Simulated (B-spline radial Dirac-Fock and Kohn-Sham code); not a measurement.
**Subshell cross sections of Th³⁺, photon energy 10900 eV**

System: Th³⁺ in the configuration [Rn] 5f1.

The run's input, task.json:

```json
{"items": [{
  "Z": 90,
  "q": 3,
  "cfg": [[1, 0, 2], [2, 0, 2], [2, 1, 6], [3, 0, 2], [3, 1, 6], [3, 2, 10], [4, 0, 2], [4, 1, 6], [4, 2, 10], [4, 3, 14], [5, 0, 2], [5, 1, 6], [5, 2, 10], [5, 3, 1], [6, 0, 2], [6, 1, 6]],
  "A": 232,
  "rrms": 5.7848,
  "do": ["binding", "quiet", "photo"],
  "hv": [34.5, 53.8, 119.0, 220.0, 318.0, 349.0, 417.0, 567.0, 1530.0, 1940.0, 2280.0, 2940.0, 4670.0, 6290.0, 10700.0, 10900.0, 18500.0, 19400.0, 19500.0, 23000.0, 26600.0, 52500.0, 90500.0, 120000.0]
}]}
```

Launch: `python xray_run.py task.json out`

Method: a relativistic central-field model (Hartree-Slater potential of the initial state, Latter tail, multipole expansion of the photon field, Dirac-Fock thresholds). Computed with a radial atomic solver. The asymmetry parameter β is from the dipole term alone. Kinetic energies are from the vacuum level. Open shells are spread statistically over j, without multiplet splitting.

```
  subshell  electrons  binding (eV)  kinetic (eV)   σ (kb)     β
   M1 (3s)          2        5218.5        5681.5     4.44  1.85
M2 (3p1/2)          2        4864.8        6035.2     6.29  1.59
M3 (3p3/2)          4        4080.7        6819.3        ?     ?
M4 (3d3/2)          4        3520.1        7379.9     7.34  1.32
M5 (3d5/2)          6        3361.5        7538.5     9.31  1.20
   N1 (4s)          2        1363.2        9536.8     1.32  1.86
N2 (4p1/2)          2        1204.6        9695.4     1.64  1.64
N3 (4p3/2)          4        1000.8        9899.2     2.79  1.76
N4 (4d3/2)          4         746.0       10154.0     1.61  1.35
N5 (4d5/2)          6         708.3       10191.7     2.03  1.17
N6 (4f5/2)          6         371.9       10528.1    0.239  0.79
N7 (4f7/2)          8         362.7       10537.3    0.286  0.75
   O1 (5s)          2         325.4       10574.6    0.339  1.87
O2 (5p1/2)          2         262.9       10637.1    0.386  1.65
O3 (5p3/2)          4         216.8       10683.2    0.640  1.77
O4 (5d3/2)          4         122.1       10777.9    0.297  1.35
O5 (5d5/2)          6         115.3       10784.7    0.372  1.16
O6 (5f5/2)       0.43         26.84       10873.2  0.00151  0.78
O7 (5f7/2)       0.57         26.35       10873.6  0.00177  0.74
   P1 (6s)          2         73.43       10826.6   0.0703  1.87
P2 (6p1/2)          2         53.46       10846.5   0.0692  1.65
P3 (6p3/2)          4         45.31       10854.7    0.109  1.78
```

**Question.** What are σ and β for M3 (3p3/2)?

**Answer.** σ = 11.2 kb, the largest of all subshells and 22 % of the total, and β = 1.70.

Run: 5.9 s of CPU time on 1 thread of Intel(R) Xeon(R) 6975P-C (shared host), peak memory 0.54 GiB.
